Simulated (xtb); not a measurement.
xtb input:

```bash
xtb mol.xyz --gfn 1 --sp --chrg -1 --uhf 0
```
mol.xyz:
```
3

Ge    -0.31566085    -0.13861252    -0.25058691
O      1.13937697     0.38824038     0.88037767
H      0.98613152     1.32967773     0.97575993
```

**Question.** Predict the final energy.

**Answer.** -7.03029 Eh (GFN1-xTB).
